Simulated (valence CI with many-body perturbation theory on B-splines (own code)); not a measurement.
## Ds LXXVIII: electric-dipole lines

Calculated by relativistic CI+MBPT: five valence electrons over a frozen Dirac-Fock core [Ar] 3d10, radial functions for each j: 9 s, 9 p, 8 d, 6 f, 3 g, 1 h, with the one-electron correlation potential Σ1, the two-electron term Σ2, the three-electron term Σ3, Breit, model QED; selected CI, second order for the rest (own B-spline code, finite nucleus).

The last digits are not significant, and no measured levels were compared; by estimate large intervals hold to a few tenths of a per cent, small ones and those within an open d or f shell to about a per cent. Among the levels kept, up to 600 cm⁻¹ of a level comes from second order outside the variational space, and about a tenth of that is noise between levels of different J, which matters for small intervals.

Lines 1 to 50 of 243 in falling wavelength, among levels below 121.42 Ry, chosen from the strongest by gf and those to the six lowest levels. Wavelengths and rates use the calculated energies. Electric multipoles are in the length gauge, E1 and E2 with the static RPA response of the core. Weak lines are less certain than strong ones. Lines between different terms over intervals too small for the method are left out, as are lines whose strength nearly cancels. The highest levels of a list are the least certain.

Levels are named by their leading jj configuration (3d3/2^4 stands for four electrons in 3d with j = 3/2), which in mixed levels can hold well under half, so a name can repeat and another be missing. Letters in brackets count levels of one name in rising energy.

```csv
λ vac (Å),Upper,Lower,A (s⁻¹),log gf,Branch %
74.56,(4s 4p1/2^2 4p3/2 4d3/2) J=5/2 [a],(4s^2 4p1/2 4p3/2 4d3/2) J=3/2 [b],1.04e+10,-1.28,4.4
72.27,(4s 4p1/2^2 4d3/2^2) J=5/2,(4s^2 4p1/2 4d3/2^2) J=3/2,2.62e+10,-0.91,8.6
68.66,(4s 4p1/2^2 4p3/2 4d3/2) J=7/2,(4s^2 4p1/2 4p3/2 4d3/2) J=5/2 [b],2.76e+10,-0.81,12.2
64.99,(4s 4p1/2^2 4p3/2 4d3/2) J=3/2 [b],(4s^2 4p1/2 4p3/2 4d3/2) J=1/2 [b],1.08e+10,-1.56,0.1
64.59,(4s 4p1/2^2 4p3/2 4d3/2) J=3/2 [b],(4s^2 4p1/2 4p3/2 4d3/2) J=3/2 [b],2.41e+10,-1.22,0.2
63.96,(4s 4p1/2^2 4p3/2 4d5/2) J=9/2,(4s^2 4p1/2 4p3/2 4d5/2) J=9/2,3.00e+10,-0.74,35.8
63.85,(4s 4p1/2^2 4p3/2 4d5/2) J=7/2 [a],(4s^2 4p1/2 4p3/2 4d5/2) J=7/2 [b],1.82e+10,-1.05,0.6
62.91,(4s 4p1/2^2 4p3/2 4d3/2) J=5/2 [a],(4s^2 4p1/2 4p3/2 4d3/2) J=7/2,8.83e+09,-1.50,3.8
62.71,(4s 4p1/2^2 4p3/2 4d5/2) J=7/2 [a],(4s^2 4p1/2 4p3/2 4d5/2) J=5/2 [b],2.53e+10,-0.92,0.8
62.46,(4s 4p1/2^2 4p3/2^2) J=5/2,(4s^2 4p1/2 4p3/2^2) J=5/2,3.37e+10,-0.93,0.8
62.08,(4s 4p1/2^2 4p3/2 4d3/2) J=1/2 [b],(4s^2 4p1/2 4p3/2 4d3/2) J=1/2 [b],3.30e+10,-1.42,0.2
61.24,(4s 4p1/2^2 4d3/2^2) J=3/2,(4s^2 4p1/2 4d3/2^2) J=5/2,6.89e+10,-0.81,26.1
60.85,(4s 4p1/2^2 4p3/2 4d3/2) J=5/2 [b],(4s^2 4p1/2 4p3/2 4d3/2) J=5/2 [b],2.52e+10,-1.08,0.1
60.80,(4s 4p1/2^2 4p3/2 4d5/2) J=9/2,(4s^2 4p1/2 4p3/2 4d5/2) J=7/2 [a],5.34e+10,-0.53,63.7
60.57,(4s 4p1/2^2 4p3/2 4d3/2) J=5/2 [a],(4s^2 4p1/2 4p3/2 4d3/2) J=3/2 [a],1.34e+10,-1.35,5.7
60.55,(4s 4p1/2^2 4p3/2 4d5/2) J=5/2 [a],(4s^2 4p1/2 4p3/2 4d5/2) J=5/2 [a],4.20e+10,-0.86,0.9
60.48,(4s 4p1/2^2 4p3/2 4d5/2) J=7/2 [b],(4s^2 4p1/2 4p3/2 4d5/2) J=7/2 [b],1.56e+10,-1.16,0.1
60.32,(4s 4p1/2^2 4p3/2 4d3/2) J=3/2 [a],(4s^2 4p1/2 4p3/2 4d3/2) J=3/2 [a],3.23e+10,-1.15,3.3
60.10,(4s 4p1/2^2 4p3/2 4d3/2) J=1/2 [a],(4s^2 4p1/2 4p3/2 4d3/2) J=1/2 [a],5.00e+10,-1.27,31.7
60.01,(4s 4p1/2^2 4p3/2 4d3/2) J=5/2 [a],(4s^2 4p1/2 4p3/2 4d3/2) J=5/2 [a],4.24e+10,-0.86,18.1
59.92,(4s 4p1/2^2 4p3/2 4d3/2) J=7/2,(4s^2 4p1/2 4p3/2 4d3/2) J=7/2,4.43e+10,-0.72,19.5
59.78,(4s 4p1/2^2 4p3/2^2) J=5/2,(4s^2 4p1/2 4p3/2^2) J=3/2,4.84e+10,-0.81,1.1
59.76,(4s 4p1/2^2 4p3/2 4d3/2) J=3/2 [a],(4s^2 4p1/2 4p3/2 4d3/2) J=5/2 [a],3.59e+10,-1.11,3.7
59.56,(4s 4p1/2^2 4p3/2 4d5/2) J=5/2 [a],(4s^2 4p1/2 4p3/2 4d5/2) J=3/2 [a],5.33e+10,-0.77,1.2
59.45,(4s 4p1/2^2 4p3/2 4d5/2) J=7/2 [b],(4s^2 4p1/2 4p3/2 4d5/2) J=5/2 [b],2.56e+10,-0.96,0.2
58.84,(4s 4p1/2^2 4p3/2 4d5/2) J=1/2,(4s^2 4p1/2 4p3/2 4d5/2) J=3/2 [b],9.07e+10,-1.03,3.8
58.41,(4s 4p1/2^2 4d3/2^2) J=5/2,(4s^2 4p1/2 4d3/2^2) J=5/2,6.22e+10,-0.72,20.4
58.38,(4s 4p1/2^2 4p3/2 4d5/2) J=3/2 [b],(4s^2 4p1/2 4p3/2 4d5/2) J=1/2,4.60e+10,-1.03,0.3
58.12,(4s 4p1/2^2 4p3/2^2) J=1/2,(4s^2 4p1/2 4p3/2^2) J=1/2,1.08e+11,-0.96,1.0
57.89,(4s 4p1/2^2 4p3/2 4d5/2) J=3/2 [b],(4s^2 4p1/2 4p3/2 4d5/2) J=3/2 [b],6.25e+10,-0.90,0.4
57.48,(4s 4p1/2^2 4p3/2 4d5/2) J=3/2 [a],(4s^2 4p1/2 4p3/2 4d5/2) J=5/2 [a],8.12e+10,-0.79,2.0
57.28,(4s 4p1/2^2 4p3/2 4d3/2) J=7/2,(4s^2 4p1/2 4p3/2 4d3/2) J=5/2 [a],9.60e+09,-1.42,4.2
56.63,(4s 4p1/2^2 4p3/2 4d5/2) J=7/2 [a],(4s^2 4p1/2 4p3/2 4d5/2) J=9/2,3.77e+10,-0.84,1.2
56.59,(4s 4p1/2^2 4p3/2 4d5/2) J=3/2 [a],(4s^2 4p1/2 4p3/2 4d5/2) J=3/2 [a],2.21e+10,-1.37,0.6
55.59,(4s 4p1/2^2 4p3/2 4d5/2) J=5/2 [b],(4s^2 4p1/2 4p3/2 4d5/2) J=7/2 [b],1.08e+11,-0.52,0.7
55.21,(4s 4p1/2^2 4p3/2^2) J=5/2,(4s^2 4p1/2^2 4f7/2) J=7/2,3.41e+07,-4.03,0.0
54.72,(4s 4p1/2^2 4p3/2 4d5/2) J=5/2 [b],(4s^2 4p1/2 4p3/2 4d5/2) J=5/2 [b],3.85e+10,-0.98,0.3
54.68,(4s 4p1/2^2 4p3/2^2) J=3/2,(4s^2 4p1/2 4p3/2^2) J=5/2,1.23e+11,-0.66,0.6
54.14,(4s 4p1/2^2 4p3/2 4d5/2) J=7/2 [a],(4s^2 4p1/2 4p3/2 4d5/2) J=7/2 [a],1.77e+10,-1.21,0.6
53.95,(4s 4p1/2^2 4p3/2 4d5/2) J=7/2 [b],(4s^2 4p1/2 4p3/2 4d5/2) J=9/2,7.67e+10,-0.57,0.5
53.89,(4s 4p1/2^2 4p3/2 4d3/2) J=5/2 [b],(4s^2 4p1/2 4p3/2 4d3/2) J=7/2,1.17e+11,-0.52,0.5
53.84,(4s 4p1/2^2 4p3/2 4d3/2) J=3/2 [b],(4s^2 4p1/2 4p3/2 4d3/2) J=1/2 [a],2.07e+10,-1.44,0.2
53.37,(4s 4p1/2^2 4p3/2 4d3/2) J=3/2 [b],(4s^2 4p1/2 4p3/2 4d3/2) J=5/2 [a],6.46e+10,-0.96,0.6
52.95,(4s 4p1/2^2 4p3/2^2) J=1/2,(4s^2 4p1/2 4p3/2^2) J=3/2,7.77e+08,-3.19,0.0
52.61,(4s 4p1/2^2 4p3/2^2) J=3/2,(4s^2 4p1/2 4p3/2^2) J=3/2,4.17e+10,-1.16,0.2
52.24,(4s 4p1/2^2 4p3/2 4d5/2) J=3/2 [b],(4s^2 4p1/2 4p3/2 4d5/2) J=5/2 [a],2.36e+10,-1.41,0.2
51.81,(4s 4p1/2^2 4p3/2 4d3/2) J=1/2 [b],(4s^2 4p1/2 4p3/2 4d3/2) J=3/2 [a],9.46e+10,-1.12,0.5
51.69,(4s 4p1/2^2 4p3/2 4d5/2) J=7/2 [b],(4s^2 4p1/2 4p3/2 4d5/2) J=7/2 [a],3.64e+10,-0.93,0.2
47.90,(4s 4p1/2^2 4d3/2^2) J=3/2,(4s 4p1/2^2 4p3/2 4d3/2) J=1/2 [b],2.30e+10,-1.50,8.7
47.85,(4s 4p1/2^2 4p3/2 4d3/2) J=5/2 [a],(4s 4p1/2^2 4p3/2^2) J=3/2,2.17e+10,-1.35,9.3
```

The run behind this needed 4.2 min on one thread of Arm Neoverse V1. The host was shared with other jobs.
